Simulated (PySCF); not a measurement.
Spinor energies of Pu⁶⁸⁺ (plutonium, charge +68)

Start: [Ar] 3d8; 3d3/2 filled at m_j = -3/2, -1/2, +1/2, +3/2; 3d5/2 filled at m_j = -1/2, +1/2, +3/2, +5/2. Calculated with PySCF 2.14 in an uncontracted even-tempered set (15 s from 24 bohr⁻², ratio 2.8; 13 p from 31 bohr⁻², ratio 2.8; 8 d from 31 bohr⁻², ratio 2.8; 3 f from 110 bohr⁻², ratio 3): generalised Hartree-Fock with the X2C-1e Hamiltonian and a Gaussian nucleus; one run each with spin-orbit coupling (SO) switched off, then screened by Boettger's factors.

```json
{"spinor shell": "1s1/2", "electrons": "2", "ε, spin-free (eV)": "-127385.3", "ε, screened SO (eV)": "-127294.7", "weight of nominal j (screened SO)": "1.000", "rms radius, screened SO (bohr)": "0.0148"}
{"spinor shell": "2s1/2", "electrons": "2", "ε, spin-free (eV)": "-27966.2", "ε, screened SO (eV)": "-27936.3", "weight of nominal j (screened SO)": "1.000", "rms radius, screened SO (bohr)": "0.0597"}
{"spinor shell": "2p1/2", "electrons": "2", "ε, spin-free (eV)": "-23953.2", "ε, screened SO (eV)": "-27136.6", "weight of nominal j (screened SO)": "1.000", "rms radius, screened SO (bohr)": "0.0499"}
{"spinor shell": "2p3/2", "electrons": "4", "ε, spin-free (eV)": "-23953.2", "ε, screened SO (eV)": "-22834.8", "weight of nominal j (screened SO)": "1.000", "rms radius, screened SO (bohr)": "0.0595"}
{"spinor shell": "3s1/2", "electrons": "2", "ε, spin-free (eV)": "-10322.6", "ε, screened SO (eV)": "-10313.7", "weight of nominal j (screened SO)": "1.000", "rms radius, screened SO (bohr)": "0.149"}
{"spinor shell": "3p1/2", "electrons": "2", "ε, spin-free (eV)": "-9175.5", "ε, screened SO (eV)": "-9976.1", "weight of nominal j (screened SO)": "1.000", "rms radius, screened SO (bohr)": "0.141"}
{"spinor shell": "3d3/2", "electrons": "4", "ε, spin-free (eV)": "-8277.6", "ε, screened SO (eV)": "-8405.4", "weight of nominal j (screened SO)": "0.999", "rms radius, screened SO (bohr)": "0.136"}
{"spinor shell": "3d5/2", "electrons": "4", "ε, spin-free (eV)": "-8277.6", "ε, screened SO (eV)": "-8186.1", "weight of nominal j (screened SO)": "0.999", "rms radius, screened SO (bohr)": "0.141"}
```

Where does 3p3/2 lie, and what is the 3p spin-orbit splitting (screened SO)?

At -8885.1 eV, 1091.0 eV above 3p1/2.

```
   quantity     spin-free   screened SO
E (hartree)  -24994.84969  -25094.81349
        M_J             4             4
       ⟨J²⟩        20.000        20.000
       ⟨L²⟩        12.000        13.515
       ⟨S²⟩         2.000         1.853
```

Each row is a mean over spinors that exchange with the open shell spreads.

Breit and QED terms are absent; they matter most for the inner s and p1/2 levels.

Densities and radii are taken from the X2C orbitals without a picture-change correction, which distorts them close to the nucleus.

Without spin-orbit coupling the j labels of p, d and f shells carry no meaning; the spin-free column gives the mean over the occupied spinors of each nl shell.

Of two timed runs behind this, the shorter needed 5.4 s of wall time and the longer 12 s, on one thread of Arm Neoverse V1. The hosts were shared, so the times are rough. Work shared with other runs, such as the integrals, isn't counted.
